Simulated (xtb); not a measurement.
C3H8N, charge -1, singlet, geometry from GFN2-xTB (a state made from the parent by changing its charge); GFN2-xTB in xtb.

Here is a job for xtb.
```
$ xtb mol.xyz --gfn 2 --chrg -1 --acc 0.1 --json

# file mol.xyz
12

C     -1.06514247     0.87482569     0.43475673
C     -0.05631395    -0.08634724    -0.35637564
C      1.36727898     0.35345142     0.03385904
N     -0.19281555    -1.43681428    -0.14850170
H     -0.87820380     1.93179625     0.21920061
H     -0.95925455     0.70554949     1.50642648
H     -2.09123350     0.63863292     0.15005314
H     -0.20006760     0.30094421    -1.46976841
H      1.52370475     1.42090237    -0.14504011
H      1.53379266     0.13923126     1.08826481
H      2.09321071    -0.21361486    -0.54565673
H     -1.14717516    -1.71732097    -0.43740874
```

### Question
Write the output that xtb gives for this input, abridged.

### Answer

```
   ID    Z sym.   atoms
    1    6 C      1-3
    2    7 N      4
    3    1 H      5-12

           -------------------------------------------------
          |                Calculation Setup                |
           -------------------------------------------------

           -------------------------------------------------
          |                 G F N 2 - x T B                 |
           -------------------------------------------------

          ...................................................
          :                      SETUP                      :
          :.................................................:
          :  # basis functions                  24          :
          :  # atomic orbitals                  24          :
          :  # shells                           16          :
          :  # electrons                        26          :
          :  max. iterations                   250          :
          :  Hamiltonian                  GFN2-xTB          :
          :  restarted?                      false          :
          :  GBSA solvation                  false          :
          :  PC potential                    false          :
          :  electronic temp.          300.0000000     K    :
          :  accuracy                    0.1000000          :
          :  -> integral cutoff          0.3500000E+02      :
          :  -> integral neglect         0.1000000E-08      :
          :  -> SCF convergence          0.1000000E-06 Eh   :
          :  -> wf. convergence          0.1000000E-04 e    :
          :  Broyden damping             0.4000000          :
          :  net charge                         -1          :
          :  unpaired electrons                  0          :
          ...................................................

 iter      E             dE          RMSdq      gap      omega  full diag
   1    -13.6125069 -0.136125E+02  0.338E+00    9.68       0.0  T
   2    -13.6861869 -0.736800E-01  0.158E+00    8.15       1.0  T
   3    -13.6866296 -0.442650E-03  0.894E-01    8.14       1.0  T
   4    -13.6867743 -0.144759E-03  0.973E-02    8.01       1.0  T
   5    -13.6867777 -0.338925E-05  0.445E-02    8.03       1.0  T
   6    -13.6867789 -0.112860E-05  0.762E-03    8.03       3.8  T
   7    -13.6867790 -0.975012E-07  0.292E-03    8.03       9.9  T
   8    -13.6867790 -0.120132E-07  0.912E-04    8.03      31.7  T
   9    -13.6867790 -0.196348E-08  0.183E-04    8.03     157.9  T
  10    -13.6867790 -0.188543E-10  0.335E-05    8.03     862.7  T
  11    -13.6867790 -0.379430E-11  0.152E-05    8.03    1894.9  T

   *** convergence criteria satisfied after 11 iterations ***

         :::::::::::::::::::::::::::::::::::::::::::::::::::::
         ::                     SUMMARY                     ::
         :::::::::::::::::::::::::::::::::::::::::::::::::::::
         :: total energy             -13.522401354479 Eh    ::
         :: gradient norm              0.000085206904 Eh/a0 ::
         :: HOMO-LUMO gap              8.033395932913 eV    ::
         ::.................................................::
         :: SCC energy               -13.686774671697 Eh    ::
         :: -> isotropic ES            0.169782557521 Eh    ::
         :: -> anisotropic ES          0.013405273983 Eh    ::
         :: -> anisotropic XC          0.011932850147 Eh    ::
         :: -> dispersion             -0.006952738632 Eh    ::
         :: repulsion energy           0.164373317218 Eh    ::
         :: add. restraining           0.000000000000 Eh    ::
         :: total charge              -1.000000000000 e     ::
         :::::::::::::::::::::::::::::::::::::::::::::::::::::

           -------------------------------------------------
          |                Property Printout                |
           -------------------------------------------------

    * Orbital Energies and Occupations

         #    Occupation            Energy/Eh            Energy/eV
[...]
        13        2.0000           -0.0281568              -0.7662 (HOMO)
        14                          0.2670651               7.2672 (LUMO)
        15                          0.2703411               7.3564
        16                          0.3103503               8.4451
        17                          0.3306162               8.9965
        18                          0.3641674               9.9095
        19                          0.3686948              10.0327
        20                          0.4029479              10.9648
        21                          0.4141069              11.2684
        22                          0.4256948              11.5837
        23                          0.4427915              12.0490
        24                          0.5859306              15.9440
      -------------------------------------------------------------
                  HL-Gap            0.2952219 Eh            8.0334 eV
             Fermi-level            0.1194541 Eh            3.2505 eV

     #   Z          covCN         q      C6AA      α(0)
     1   6 C        3.740    -0.094    22.376     6.749
     2   6 C        3.742     0.133    18.493     6.135
     3   6 C        3.758    -0.079    22.064     6.697
     4   7 N        1.777    -0.677    40.558     9.431
     5   1 H        0.924    -0.042     3.891     3.085
     6   1 H        0.925    -0.016     3.354     2.864
     7   1 H        0.924    -0.021     3.455     2.907
     8   1 H        0.895    -0.154     7.919     4.403
     9   1 H        0.924    -0.030     3.633     2.981
    10   1 H        0.925     0.002     3.028     2.721
    11   1 H        0.925     0.002     3.016     2.716
    12   1 H        0.858    -0.024     3.538     2.946

 Mol. C6AA /au·bohr⁶  :       1280.310235
 Mol. C8AA /au·bohr⁸  :      25039.779199
 Mol. α(0) /au        :         53.635628

Wiberg/Mayer (AO) data.
largest (>0.10) Wiberg bond orders for each atom

 ---------------------------------------------------------------------------
     #   Z sym  total        # sym  WBO       # sym  WBO       # sym  WBO
 ---------------------------------------------------------------------------
     1   6 C    3.968 --     6 H    0.991     7 H    0.991     5 H    0.987
                             2 C    0.898
     2   6 C    3.964 --     4 N    1.199     3 C    0.982     1 C    0.898
                             8 H    0.882
     3   6 C    3.989 --    11 H    0.990    10 H    0.989     9 H    0.988
                             2 C    0.982
     4   7 N    2.357 --     2 C    1.199    12 H    0.973
     5   1 H    0.998 --     1 C    0.987
     6   1 H    1.000 --     1 C    0.991
     7   1 H    1.000 --     1 C    0.991
     8   1 H    0.976 --     2 C    0.882
     9   1 H    0.999 --     3 C    0.988
    10   1 H    1.000 --     3 C    0.989
    11   1 H    1.000 --     3 C    0.990
    12   1 H    0.999 --     4 N    0.973
 ---------------------------------------------------------------------------

Topologies differ in total number of bonds
Writing topology from bond orders to xtbtopo.mol

molecular dipole:
                 x           y           z       tot (Debye)
 q only:        0.439       1.318       0.406
   full:        0.141       1.840       0.294       4.750
molecular quadrupole (traceless):
                xx          xy          yy          xz          yz          zz
 q only:        2.073      -0.703      -4.799       0.056      -0.842       2.726
  q+dip:        3.245       0.179      -6.735       0.328      -0.549       3.489
   full:        3.526       0.394      -6.640       0.412      -0.446       3.114

           -------------------------------------------------
          | TOTAL ENERGY              -13.522401354479 Eh   |
          | GRADIENT NORM               0.000085206904 Eh/α |
          | HOMO-LUMO GAP               8.033395932913 eV   |
           -------------------------------------------------

normal termination of xtb
```
